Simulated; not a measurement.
Values are calculated unless marked as measured or tabulated.
The molybdenum ion Mo2+, 40 electrons, occupied as [Kr] 4d4 (the NIST ground configuration). Code: a radial shooting solver on a logarithmic mesh with Libxc functionals. Model: Dirac Kohn-Sham, PBE, spin-unpolarised, spherical densities, finite nucleus; open shells fill j = l - 1/2 first; Fermi nuclear charge, rms radius 4.4091 fm.

Spin-orbit splittings of the eigenvalues, e(l+1/2) - e(l-1/2), with zeta = 2 splitting/(2l+1) and mean radii in bohr:

| shell | occ. | splitting (eV) | zeta (eV) | <r> j=l-1/2 | <r> j=l+1/2 |
|---|---|---|---|---|---|
| 2p | 6 | 106.6 | 71.04 | 0.1308 | 0.1353 |
| 3p | 6 | 17.55 | 11.70 | 0.4233 | 0.4338 |
| 3d | 10 | 3.322 | 1.329 | 0.4132 | 0.4167 |
| 4p | 6 | 2.514 | 1.676 | 1.208 | 1.238 |
| 4d | 4 | 0.2495 | 0.09979 | 1.720 | 1.736 |
| 5p | 0 | 0.2837 | 0.1891 | 3.483 | 3.550 |

Timing: the calculation behind this took 0.13 s (wall time) on one thread (processor not recorded).
